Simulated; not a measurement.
Reactions of H4NO3V, SMILES `[NH2][V](=[O])([OH])[OH]`.

Computed with an electronic-structure code on PBE0-D4/def2-TZVP structures; ΔE is electronic, products minus reactants. CCSD(T)/CBS is the MP2 limit (def2-TZVPP, def2-QZVPP) plus CCSD(T) − MP2 in def2-TZVPP, frozen cores. This one scheme is used for every species. Functionals use def2-TZVPP. For V outer-core shells are correlated without core-valence functions, which leaves a few kJ/mol of doubt a bond. Scalar relativity is left out up to krypton. Each species was taken in one conformer, which may not be the lowest.

```json
{"reaction": "`[NH2][V](=[O])([OH])[OH]` + NH₃ → `[NH2][V]([NH2])(=[O])[OH]` + H₂O", "B97M-V (kJ/mol)": "29", "LDA (SPW92) (kJ/mol)": "20"}
{"reaction": "`[NH2][V](=[O])([OH])[OH]` + CH₃OH → `C[O][V](=[O])([OH])[OH]` + NH₃", "B97M-V (kJ/mol)": "-80", "LDA (SPW92) (kJ/mol)": "-73"}
{"reaction": "`[NH2][V](=[O])([OH])[OH]` + H₂O → `[O]=[V]([OH])([OH])[OH]` + NH₃", "B97M-V (kJ/mol)": "-72", "LDA (SPW92) (kJ/mol)": "-64"}
{"reaction": "`[NH2][V](=[O])([OH])[OH]` + HCl → `[O]=[V]([OH])([OH])[Cl]` + NH₃", "B97M-V (kJ/mol)": "-100", "LDA (SPW92) (kJ/mol)": "-87"}
{"reaction": "`[NH2][V](=[O])([OH])[OH]` + H–F → `[O]=[V]([OH])([OH])[F]` + NH₃", "B97M-V (kJ/mol)": "-111", "LDA (SPW92) (kJ/mol)": "-95"}
{"reaction": "`[NH2][V](=[O])([OH])[OH]` + CH₄ → `[CH3][V](=[O])([OH])[OH]` + NH₃", "B97M-V (kJ/mol)": "89", "LDA (SPW92) (kJ/mol)": "96"}
{"reaction": "`[NH2][V](=[O])([OH])[OH]` + HCl → `[NH2][V](=[O])([OH])[Cl]` + H₂O", "B97M-V (kJ/mol)": "-49", "LDA (SPW92) (kJ/mol)": "-43"}
```

Question: Give the CCSD(T)/CBS values in the same order. (An estimate is asked.)

Answer: The calculation gave: 15, -71, -59, -88, -85, 80, -51 kJ/mol.

Largest T1 diagnostic: 0.033, for `[NH2][V](=[O])([OH])[OH]`, so its coupled-cluster energy is less sure.

Wall times of runs on species here (2 to 11 atoms): PBE0-D4/def2-TZVPP single point (14 runs), 0.15 to 5.5 s each on 2 to 4 threads, plus one NVIDIA H100 GPU for one of the runs; PBE0-D4/def2-TZVP vibrational analysis (14 runs), 0.8 s to 2.9 min each on 2 to 4 threads, plus one NVIDIA H100 GPU for one of the runs. They ran on various AMD EPYC, Arm Neoverse and Intel Xeon processors (where recorded). Some hosts and some GPUs were shared, and the program was a development build.
